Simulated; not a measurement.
The numbers below are computed, except where a source is named.
Task: The mean radii <r> (bohr) of the occupied orbitals of an atom or ion are listed with their occupations. Level of theory: scalar-relativistic Kohn-Sham, SCAN, spin-polarised, spherical densities, finite nucleus; meta-GGA in the generalised Kohn-Sham scheme; Fermi nuclear charge, rms radius of each element as measured or else 0.836 A^(1/3) + 0.57 fm (a radial shooting solver on a logarithmic mesh with Libxc functionals).

| orbital | occ. | <r> |
|---|---|---|
| 1s up | 1 | 0.01157 |
| 1s down | 1 | 0.01156 |
| 2s up | 1 | 0.04705 |

Name the element and its charge. Open shells, if any, are filled with parallel spins first.

Result: Z = 102, nobelium, charge +99: No99+ in [He] 2s1. The 1s radius gives Z: for a bare nucleus <r> = (2 gamma + 1)/(2Z) with gamma = sqrt(1 - (Z/c)^2), 0.01145 bohr for Z = 102, and screening makes it slightly larger (0.01157 here). The occupations add up to 3, and the charge is Z minus that.

Time and hardware: the calculation behind this took 0.1 s of wall time on one thread (processor not recorded).
